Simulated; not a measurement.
The same path of ClF3H4HfOSi (11 atoms, charge 0, multiplicity 1) was run twice with different band settings. Lost on the way: Cl10–H11. Made: O2–H11.

These are results of RKS BHLYP-D4/def2-SVP, not measurements.

Relaxed end points:

```xyz
11
Properties=species:S:1:pos:R:3
Hf -0.106 -0.108 0.136
O -0.971 -0.136 1.863
Si -1.653 -0.239 3.367
H -2.961 -0.923 3.271
H -0.758 -1.013 4.255
H -1.842 1.119 3.920
F 1.795 0.228 0.221
F -0.774 1.465 -0.706
F -0.685 -1.518 -1.022
Cl 1.365 -2.483 1.339
H 2.420 -1.758 1.210
```

```xyz
11
Properties=species:S:1:pos:R:3
Hf 0.333 -0.364 0.051
O 0.021 -0.583 2.320
Si -1.479 -0.487 3.156
H -2.281 -1.681 2.858
H -1.101 -0.458 4.583
H -2.127 0.764 2.747
F 0.344 -0.364 -1.854
F 0.993 1.384 0.427
F -1.572 -0.570 0.287
Cl 1.920 -2.106 0.462
H 0.777 -0.901 2.816
```

Common settings: movable images 5; climbing image yes; spring 5.0 eV/Å²; optimiser quadratic models (default); force threshold 0.05 eV/Å; iteration limit 60; end points relaxed.

| run | start path |
| --- | --- |
| 1 | through a guess of the saddle point |
| 2 | straight line |

Q: What does each run give, and how far can it be trusted?

A: Run 1: converged after 33 iterations, highest image 0.243 eV above the first end. The profile has 2 maxima (images 2, 5) with wells between them (image 4): this band takes more than one step, which may be the mechanism or a detour left from its start path. A vibrational analysis at the climbing image gives one clearly imaginary mode, 603i cm⁻¹: a first-order saddle point.
Run 2: converged after 28 iterations, highest image 0.253 eV above the first end. The order of the point at the top wasn't checked.
The orbitals stay closed-shell, which can raise the energy where a bond breaks towards radicals; this wasn't checked here.

Wall time of the runs: BHLYP-D4/def2-SVP relaxation (2 runs, 11 atoms), 73 s to 2.1 min each; BHLYP-D4/def2-SVP vibrational analysis, 2.1 min; BHLYP-D4/def2-SVP path search (2 runs, 11 atoms), 6.8 to 7.9 min each. They ran on 4 threads of Arm Neoverse V2. Launch command: `dft run input.yaml --threads 4 --pin off --max-ram 5120MiB --backend cpu --events-out ev --progress --plain --runs-dir out`. This isn't a like-for-like benchmark. The hosts were shared with other jobs. The program was a development build.
